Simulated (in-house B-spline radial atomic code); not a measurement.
The outermost shell (largest non-relativistic mean radius) with and without relativity; Dirac values are averaged over j. Computed with a radial B-spline atomic code at the basis-set limit: non-relativistic Hartree-Fock and Dirac-Hartree-Fock, averages of the configuration (point nuclei without relativity, finite nuclei with it).

For ions that NIST doesn't list, the configuration is carried over from the isoelectronic series.

```
 ion      configuration  outermost shell  radius non-relativistic (bohr)  radius Dirac (bohr)  radius change (%)  level non-relativistic (eV)  level Dirac (eV)  spin-orbit splitting (eV)
Lr3+          [Rn] 5f14               6p                          1.6061               1.4704            -8.4476                      -57.199           -64.607                     20.844
Rf3+      [Rn] 5f14 7s1                ?                               ?                    ?                  ?                            ?                 ?                          ?
Db3+      [Rn] 5f14 6d2                ?                               ?                    ?                  ?                            ?                 ?                          ?
Sg3+      [Rn] 5f14 6d3                ?                               ?                    ?                  ?                            ?                 ?                          ?
Bh3+      [Rn] 5f14 6d4               6d                          1.8446               1.8998             2.9959                      -37.711           -35.572                     1.7705
Hs3+  [Rn] 5f14 6d4 7s1               7s                          2.9635               2.4308            -17.976                      -29.032           -36.414                          -
Mt3+  [Rn] 5f14 6d5 7s1               7s                          2.9019               2.3566            -18.791                      -29.689           -37.823                          -
Ds3+  [Rn] 5f14 6d5 7s2               7s                          2.7759               2.2639            -18.444                      -31.343           -39.754                          -
Rg3+  [Rn] 5f14 6d6 7s2               7s                          2.7245               2.1999            -19.255                      -31.974           -41.191                          -
Cn3+  [Rn] 5f14 6d7 7s2               7s                          2.6764               2.1393            -20.069                      -32.583           -42.647                          -
```

(1) Fill in the row of Rf3+.

(2) Fill in the row of Db3+.

(3) Fill in the row of Sg3+.

## Answers

(1) outermost shell: 7s; radius non-relativistic (bohr): 3.2751; radius Dirac (bohr): 2.7935; radius change (%): -14.705; level non-relativistic (eV): -26.044; level Dirac (eV): -30.696.

(2) outermost shell: 6d; radius non-relativistic (bohr): 2.0028; radius Dirac (bohr): 2.0719; radius change (%): 3.4544; level non-relativistic (eV): -33.825; level Dirac (eV): -31.835; spin-orbit splitting (eV): 1.1928.

(3) outermost shell: 6d; radius non-relativistic (bohr): 1.9191; radius Dirac (bohr): 1.9807; radius change (%): 3.2093; level non-relativistic (eV): -35.776; level Dirac (eV): -33.711; spin-orbit splitting (eV): 1.4716.

Run times: 20 timed runs behind this needed 0.11 to 3.3 s of wall time each (median 0.99 s), on one thread (processor not recorded).
